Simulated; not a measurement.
Species: Mc. Configuration: [Rn] 5f14 6d10 7s2 7p3 (a chosen configuration; the ground configuration is not known).

Method: Dirac Kohn-Sham, Wu-Cohen GGA, spin-unpolarised, spherical densities, point nucleus; open shells fill j = l - 1/2 first; computed with a radial shooting solver on a logarithmic mesh with Libxc functionals.

Energy parts (hartree):
| part | energy |
|---|---|
| total | -51219.9715 |
| kinetic | 78321.7664 |
| electron-nucleus | -146801.4302 |
| Hartree | 18004.5783 |
| exchange-correlation | -744.8860 |

Orbitals (lengths in bohr, moments of r in powers of bohr; r(max) is where P^2 peaks):
orbital,occ.,eigenvalue (hartree),<r>,r(max),<1/r>
1s1/2,2,-7650.534,0.009183,0.004771,209.4
2s1/2,2,-1576.959,0.03776,0.03246,56.58
2p1/2,2,-1527.047,0.02917,0.02079,56.00
2p3/2,4,-1058.127,0.04325,0.03350,29.68
3s1/2,2,-424.8147,0.1009,0.09429,19.40
3p1/2,2,-403.1157,0.09337,0.08580,19.15
3p3/2,4,-289.0452,0.1185,0.1103,12.14
3d3/2,4,-259.7317,0.1008,0.08317,12.04
3d5/2,6,-241.1595,0.1075,0.08900,11.09
4s1/2,2,-123.0530,0.2169,0.2095,8.133
4p1/2,2,-112.8894,0.2129,0.2043,7.964
4p3/2,4,-80.09115,0.2584,0.2490,5.594
4d3/2,4,-65.74678,0.2495,0.2349,5.427
4d5/2,6,-60.67540,0.2612,0.2460,5.088
4f5/2,6,-41.88930,0.2402,0.2002,4.879
4f7/2,8,-40.38418,0.2456,0.2049,4.753
5s1/2,2,-32.88658,0.4275,0.4162,3.735
5p1/2,2,-28.39543,0.4346,0.4204,3.599
5p3/2,4,-18.81518,0.5225,0.5032,2.685
5d3/2,4,-12.70461,0.5491,0.5177,2.486
5d5/2,6,-11.39158,0.5743,0.5402,2.346
6s1/2,2,-6.43714,0.8592,0.8152,1.677
6p1/2,2,-4.78363,0.9132,0.8539,1.554
5f5/2,6,-4.12048,0.6506,0.5730,1.996
5f7/2,8,-3.82925,0.6659,0.5849,1.944
6p3/2,4,-2.64830,1.138,1.045,1.164
6d3/2,4,-0.82120,1.427,1.219,0.9144
6d5/2,6,-0.64211,1.534,1.292,0.8459
7s1/2,2,-0.62779,2.071,1.812,0.6311
7p1/2,2,-0.27185,2.548,2.107,0.5070
7p3/2,1,-0.09165,3.805,2.951,0.3330

The highest occupied level is 7p3/2 at -2.494 eV. The density falls to 0.001 e/bohr^3 at r = 4.66 bohr.

The calculation behind this needed 0.35 s on one thread (processor not recorded).
